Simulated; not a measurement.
A set of 12 reactions (group exchange), with CCSD(T)/CBS values in kJ/mol:

```
                                                                                   reaction      ΔE
`F[SiH2][GeH2][SiH3]` + `[SiH3][SiH2][GeH3]` → `[SiH3][GeH2][SiH2][SiH2][GeH3]` + `F[SiH3]`   -19.0
           `[OH][GeH]([OH])[SiH3]` + `C1=C[SiH2]1` → `[SiH3]C1=C[SiH2]1` + `[OH][GeH2][OH]`    -9.5
                                                    `CN(C)C` + `CCCCO` → `CCCC(C)O` + `CNC`   -30.8
                                              `FCC(F)F` + `C/C=C\F` → `C/C=C(\F)CF` + `FCF`     1.9
                                 `C[CH2][Mg][Cl]` + `CSC(C)C` → `C[CH](C)[Mg][Cl]` + `CCSC`    16.2
                                        `NC1[SiH2][SiH2]1` + BH₃ → `BC1[SiH2][SiH2]1` + NH₃  -165.7
                                  `ClBB[SeH]` + `B/C(C)=C/Cl` → `BBB[SeH]` + `C/C(Cl)=C\Cl`   172.8
                                             `C[Se][SiH3]` + `CCF` → `FCC[SiH3]` + `C[SeH]`    72.3
                            `CCO[SiH2]OC` + `C[Si](O)(O)F` → `CO[SiH2][Si](O)(O)F` + `CCOC`   225.9
                             `[OH][AlH][SbH][Cl]` + `CC` → `C[CH2][AlH][OH]` + `[Cl][SbH2]`    79.5
                                     `C[BH][ZnH]` + `C[SiH2]O` → `O[SiH2][CH2][ZnH]` + `BC`   -38.2
                                    `C=C(C)B(C)F` + `C#C[SiH3]` → `C#C[SiH2]B(C)F` + `C=CC`    44.1
```

Isolated molecules relaxed with PBE0-D4/def2-TZVP; ΔE leaves out vibrations. CCSD(T)/CBS is the MP2 limit (def2-TZVPP, def2-QZVPP) plus CCSD(T) − MP2 in def2-TZVPP, frozen cores. This one scheme is used for every species. Double bonds are as drawn, so ΔE can hold a change between cis and trans. DFT in def2-TZVPP. B3LYP here is the variant with VWN-RPA as its local correlation; programs differ in this. def2 core potentials past Kr. For Ge, Mg, Sb, Se outer-core shells are correlated without core-valence functions, which leaves a few kJ/mol of doubt a bond. Scalar relativity is left out up to krypton. One conformer a species, not always the lowest.

Give the mean, mean absolute and largest difference (level minus CCSD(T)/CBS, kJ/mol) for: r2SCAN-D4, ωB97X-V, ωB97M-V, B2PLYP, PBE, PBE0, B3LYP, HF/def2-TZVPP, MP2/def2-TZVPP, SCS-MP2/def2-TZVPP, CCSD(T)/def2-TZVPP, MP2/def2-QZVPP, MP2/CBS(def2), CCSD/CBS(def2). (Best estimate.)

Computed: 
```tsv
level	mean	mean absolute	largest
r2SCAN-D4	-1.0	3.1	-9.3
ωB97X-V	-1.0	4.4	-10.6
ωB97M-V	-0.4	2.1	-7.0
B2PLYP	0.8	2.7	7.4
PBE	-2.0	8.8	-29.2
PBE0	-1.0	5.9	-18.3
B3LYP	0.8	6.4	14.7
HF/def2-TZVPP	4.0	6.7	26.9
MP2/def2-TZVPP	0.2	4.8	11.2
SCS-MP2/def2-TZVPP	0.4	4.0	7.9
CCSD(T)/def2-TZVPP	-0.5	2.0	-5.2
MP2/def2-QZVPP	0.4	5.0	11.1
MP2/CBS(def2)	0.7	5.2	11.6
CCSD/CBS(def2)	0.5	1.2	4.1
```

The largest T1 diagnostic in the set is 0.014, for `BBB[SeH]` (customary mark 0.02).

CCSD(T)/CBS is a level of theory with its own doubt, and the functionals carry their triple-zeta basis error, so these figures describe this set and don't rank the functionals.

Wall-clock times of runs on species here (4 to 18 atoms): PBE0-D4/def2-TZVPP single point (48 runs), 0.45 to 7 s each on 2 to 4 threads, plus one NVIDIA H100 GPU for 4 of the runs; B97M-V/def2-TZVPP single point (41 runs), 1.1 to 22 s each on 2 to 4 threads, plus one NVIDIA H100 GPU for 3 of the runs; wB97M-V/def2-TZVPP single point (48 runs), 1.5 to 26 s each on 2 to 4 threads, plus one NVIDIA H100 GPU for 4 of the runs; CCSD(T)/def2-QZVPP single point (9 runs), 4.6 s to 4.8 min each on 2 threads, plus one NVIDIA H100 GPU for 3 of the runs; PBE0-D4/def2-TZVP relaxation (48 runs), 2 to 91 s each on 2 to 4 threads, plus one NVIDIA H100 GPU for 5 of the runs; PBE0-D4/def2-TZVP vibrational analysis (39 runs), 3.5 s to 5.2 min each on 2 to 4 threads, plus one NVIDIA H100 GPU for 2 of the runs. They ran on various AMD EPYC, Arm Neoverse and Intel Xeon processors (where recorded). Some hosts and some GPUs were shared, so the times are rough. The program was a development build.
